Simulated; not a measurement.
Relaxation of SbH2 (start shape: bent 90). Method: frozen-core CCSD(T)/def2-TZVP with def2 ECPs, unrestricted.

Input:
```yaml
crystal:
  periodic: [false, false, false]
  atoms:
    - { symbol: Sb, position_ang: [0.0, 0.0, -0.7949] }
    - { symbol: H, position_ang: [1.1923, 0.0, 0.3974] }
    - { symbol: H, position_ang: [-1.1923, 0.0, 0.3974] }
basis:
  gaussian: { orbitals: def2-TZVP }
correlation:
  method: ccsd_t
scf:
  omitted_lower_state_checks: [cluster_reference, increment]
magnetization:
  spin_polarized: true
  initial_magnetization: 1
relax:
  f_tol: 0.004
  max_steps: 150
  escape_saddle: false
```

Output:

```
[...]
perturbative tasks: 6272 of 31360
perturbative tasks: 7840 of 31360
perturbative tasks: 9408 of 31360
perturbative tasks: 10976 of 31360
perturbative tasks: 12544 of 31360
perturbative tasks: 14112 of 31360
perturbative tasks: 15680 of 31360
perturbative tasks: 17248 of 31360
perturbative tasks: 18816 of 31360
perturbative tasks: 20384 of 31360
perturbative tasks: 21952 of 31360
perturbative tasks: 23520 of 31360
perturbative tasks: 25088 of 31360
perturbative tasks: 26656 of 31360
perturbative tasks: 28224 of 31360
perturbative tasks: 29792 of 31360
perturbative correction -0.22004727 eV, -0.0080865882 hartree
the calculation of the forces begins
relax step   2: F+E_penalty+E_count = -6551.12499251 eV  Δ(F+E_penalty+E_count) = -3.331e-3 eV  max|allowed force component| = 1.312e-1 eV/Å  Δτ_max = 0.0366 Å  (35 SCF iters, accepted)
these checks for a lower state are left out or cut short: starts, cluster_reference, orbital_swaps, neighbouring_geometries, increment
integrals: 0.05 GiB planned
621 factors; integrals over basis functions are off by at most 2.6e-4 eV
mean field: 0.12 GiB planned
mean field evaluation 32: about -6541.7181 eV, gradient 2.4e-6 eV
mean field -6541.71813031 eV, -240.4037071530 hartree, gradient 2.4e-6 eV, S^2 0.766477; 0 other end points of the search recorded, 0 dependent functions left out
4 core orbitals not correlated
reference -6541.71813031 eV, -240.4037071530 hartree; 9, 8 occupied and 49, 50 virtual orbitals, 621 factors
densities: 0.31 GiB planned
second order -8.97568735 eV of doubles, -0.00000000 eV of singles
coupled cluster: 0.24 GiB planned
cycle   1  -8.89490431 eV  change    8.1e-2 eV  update   7.3e-2  0.26 s
cycle   2  -9.16759515 eV  change   -2.7e-1 eV  update   2.3e-2  0.27 s
cycle   3  -9.19243378 eV  change   -2.5e-2 eV  update   1.0e-2  0.26 s
cycle   4  -9.18900690 eV  change    3.4e-3 eV  update   2.8e-3  0.26 s
cycle   5  -9.18955712 eV  change   -5.5e-4 eV  update   8.6e-4  0.34 s
cycle   6  -9.18942522 eV  change    1.3e-4 eV  update   3.1e-4  0.27 s
cycle   7  -9.18946684 eV  change   -4.2e-5 eV  update   9.8e-5  0.27 s
cycle   8  -9.18949097 eV  change   -2.4e-5 eV  update   3.2e-5  0.28 s
cycle   9  -9.18948946 eV  change    1.5e-6 eV  update   1.2e-5  0.30 s
cycle  10  -9.18949025 eV  change   -7.9e-7 eV  update   4.2e-6  0.28 s
cycle  11  -9.18949068 eV  change   -4.3e-7 eV  update   1.4e-6  0.29 s
perturbative tasks: 0 of 31360
perturbative tasks: 1568 of 31360
perturbative tasks: 3136 of 31360
perturbative tasks: 4704 of 31360
perturbative tasks: 6272 of 31360
perturbative tasks: 7840 of 31360
perturbative tasks: 9408 of 31360
perturbative tasks: 10976 of 31360
perturbative tasks: 12544 of 31360
perturbative tasks: 14112 of 31360
perturbative tasks: 15680 of 31360
perturbative tasks: 17248 of 31360
perturbative tasks: 18816 of 31360
perturbative tasks: 20384 of 31360
perturbative tasks: 21952 of 31360
perturbative tasks: 23520 of 31360
perturbative tasks: 25088 of 31360
perturbative tasks: 26656 of 31360
perturbative tasks: 28224 of 31360
perturbative tasks: 29792 of 31360
perturbative correction -0.21947406 eV, -0.0080655228 hartree
the calculation of the forces begins
relax step   3: F+E_penalty+E_count = -6551.12709504 eV  Δ(F+E_penalty+E_count) = -2.103e-3 eV  max|allowed force component| = 1.332e-2 eV/Å  Δτ_max = 0.0204 Å  (35 SCF iters, accepted)
these checks for a lower state are left out or cut short: starts, cluster_reference, orbital_swaps, neighbouring_geometries, increment
integrals: 0.05 GiB planned
621 factors; integrals over basis functions are off by at most 2.6e-4 eV
mean field: 0.12 GiB planned
mean field -6541.71861328 eV, -240.4037249018 hartree, gradient 1.2e-6 eV, S^2 0.766471; 0 other end points of the search recorded, 0 dependent functions left out
4 core orbitals not correlated
reference -6541.71861328 eV, -240.4037249018 hartree; 9, 8 occupied and 49, 50 virtual orbitals, 621 factors
densities: 0.31 GiB planned
second order -8.97528781 eV of doubles, -0.00000000 eV of singles
coupled cluster: 0.24 GiB planned
cycle   1  -8.89457329 eV  change    8.1e-2 eV  update   7.3e-2  0.36 s
cycle   2  -9.16721838 eV  change   -2.7e-1 eV  update   2.3e-2  0.35 s
cycle   3  -9.19202897 eV  change   -2.5e-2 eV  update   1.0e-2  0.34 s
cycle   4  -9.18860872 eV  change    3.4e-3 eV  update   2.8e-3  0.36 s
cycle   5  -9.18915668 eV  change   -5.5e-4 eV  update   8.6e-4  0.37 s
cycle   6  -9.18902548 eV  change    1.3e-4 eV  update   3.1e-4  0.34 s
cycle   7  -9.18906675 eV  change   -4.1e-5 eV  update   9.7e-5  0.36 s
cycle   8  -9.18909076 eV  change   -2.4e-5 eV  update   3.1e-5  0.35 s
cycle   9  -9.18908927 eV  change    1.5e-6 eV  update   1.2e-5  0.33 s
cycle  10  -9.18909010 eV  change   -8.2e-7 eV  update   4.2e-6  0.35 s
cycle  11  -9.18909042 eV  change   -3.3e-7 eV  update   1.4e-6  0.35 s
perturbative tasks: 0 of 31360
perturbative tasks: 1568 of 31360
perturbative tasks: 3136 of 31360
perturbative tasks: 4704 of 31360
perturbative tasks: 6272 of 31360
perturbative tasks: 7840 of 31360
perturbative tasks: 9408 of 31360
perturbative tasks: 10976 of 31360
perturbative tasks: 12544 of 31360
perturbative tasks: 14112 of 31360
perturbative tasks: 15680 of 31360
perturbative tasks: 17248 of 31360
perturbative tasks: 18816 of 31360
perturbative tasks: 20384 of 31360
perturbative tasks: 21952 of 31360
perturbative tasks: 23520 of 31360
perturbative tasks: 25088 of 31360
perturbative tasks: 26656 of 31360
perturbative tasks: 28224 of 31360
perturbative tasks: 29792 of 31360
perturbative correction -0.21940854 eV, -0.0080631150 hartree
the calculation of the forces begins
relax step   4: F+E_penalty+E_count = -6551.12711224 eV  Δ(F+E_penalty+E_count) = -1.719e-5 eV  max|allowed force component| = 4.283e-4 eV/Å  Δτ_max = 0.0017 Å  (27 SCF iters, accepted)
these checks for a lower state are left out or cut short: cluster_reference, increment
integrals: 0.05 GiB planned
621 factors; integrals over basis functions are off by at most 2.6e-4 eV
mean field: 0.12 GiB planned
mean field -6541.71861328 eV, -240.4037249018 hartree, gradient 1.2e-6 eV, S^2 0.766471; 1 other end points of the search recorded, 0 dependent functions left out
4 core orbitals not correlated
reference -6541.71861328 eV, -240.4037249018 hartree; 9, 8 occupied and 49, 50 virtual orbitals, 621 factors
densities: 0.31 GiB planned
second order -8.97528781 eV of doubles, -0.00000000 eV of singles
coupled cluster: 0.24 GiB planned
cycle   1  -8.89457329 eV  change    8.1e-2 eV  update   7.3e-2  0.38 s
cycle   2  -9.16721838 eV  change   -2.7e-1 eV  update   2.3e-2  0.38 s
cycle   3  -9.19202897 eV  change   -2.5e-2 eV  update   1.0e-2  0.37 s
cycle   4  -9.18860872 eV  change    3.4e-3 eV  update   2.8e-3  0.36 s
cycle   5  -9.18915668 eV  change   -5.5e-4 eV  update   8.6e-4  0.36 s
cycle   6  -9.18902548 eV  change    1.3e-4 eV  update   3.1e-4  0.34 s
cycle   7  -9.18906675 eV  change   -4.1e-5 eV  update   9.7e-5  0.36 s
cycle   8  -9.18909076 eV  change   -2.4e-5 eV  update   3.1e-5  0.34 s
cycle   9  -9.18908927 eV  change    1.5e-6 eV  update   1.2e-5  0.37 s
cycle  10  -9.18909010 eV  change   -8.2e-7 eV  update   4.2e-6  0.38 s
cycle  11  -9.18909042 eV  change   -3.3e-7 eV  update   1.4e-6  0.36 s
perturbative tasks: 0 of 31360
perturbative tasks: 1568 of 31360
perturbative tasks: 3136 of 31360
perturbative tasks: 4704 of 31360
perturbative tasks: 6272 of 31360
perturbative tasks: 7840 of 31360
perturbative tasks: 9408 of 31360
perturbative tasks: 10976 of 31360
perturbative tasks: 12544 of 31360
perturbative tasks: 14112 of 31360
perturbative tasks: 15680 of 31360
perturbative tasks: 17248 of 31360
perturbative tasks: 18816 of 31360
perturbative tasks: 20384 of 31360
perturbative tasks: 21952 of 31360
perturbative tasks: 23520 of 31360
perturbative tasks: 25088 of 31360
perturbative tasks: 26656 of 31360
perturbative tasks: 28224 of 31360
perturbative tasks: 29792 of 31360
perturbative correction -0.21940854 eV, -0.0080631150 hartree
the calculation of the forces begins
Total energy: -6551.12711224 eV, -240.7494808612 hartree
Atom 0 at     0.000000    -0.000000    -0.800864 Å, force    -0.000000    -0.000000     0.000428 eV/Å
Atom 1 at     1.210168     0.000000     0.400382 Å, force    -0.000015    -0.000000    -0.000214 eV/Å
Atom 2 at    -1.210168     0.000000     0.400382 Å, force     0.000015     0.000000    -0.000214 eV/Å
Dipole moment:    -0.000000     0.000000    -0.034488 e Å
Checks for a lower state left out: cluster_reference, increment
```

Vibrations at the relaxed geometry, end of the output:

```
perturbative tasks: 7840 of 31360
perturbative tasks: 9408 of 31360
perturbative tasks: 10976 of 31360
perturbative tasks: 12544 of 31360
perturbative tasks: 14112 of 31360
perturbative tasks: 15680 of 31360
perturbative tasks: 17248 of 31360
perturbative tasks: 18816 of 31360
perturbative tasks: 20384 of 31360
perturbative tasks: 21952 of 31360
perturbative tasks: 23520 of 31360
perturbative tasks: 25088 of 31360
perturbative tasks: 26656 of 31360
perturbative tasks: 28224 of 31360
perturbative tasks: 29792 of 31360
perturbative correction -0.21933851 eV, -0.0080605417 hartree
the calculation of the forces begins
Total energy: -6551.12711226 eV, -240.7494808622 hartree
Atom 0 at     0.000000     0.000000    -0.800864 Å, force    -0.000000    -0.000000     0.000429 eV/Å
Atom 1 at     1.210168     0.000000     0.400382 Å, force    -0.000015     0.000000    -0.000214 eV/Å
Atom 2 at    -1.210168     0.000000     0.400382 Å, force     0.000015     0.000000    -0.000215 eV/Å
Dipole moment:    -0.000000     0.000000    -0.034488 e Å
Vibrations: 852.93 1967.34 1973.68 cm⁻¹, zero-point energy 0.297187 eV
Checks for a lower state left out: cluster_reference, increment
```

Outcome: the intended bonds are there, in a shape that is bent, 90°; minimum. Frozen orbitals beyond the core potentials: 4. Spin–orbit coupling is left out, which matters for heavy atoms. <S²> of the reference = 0.77. Bonds are judged by distance (1.2 times the sum of covalent radii, 1.32 for bridging hydrogen, 1.5 where pieces are held stiffly; atoms across a flat four-ring of two O, N, S or halogen bridges, and doubly bridged s-block atoms, are not joined).
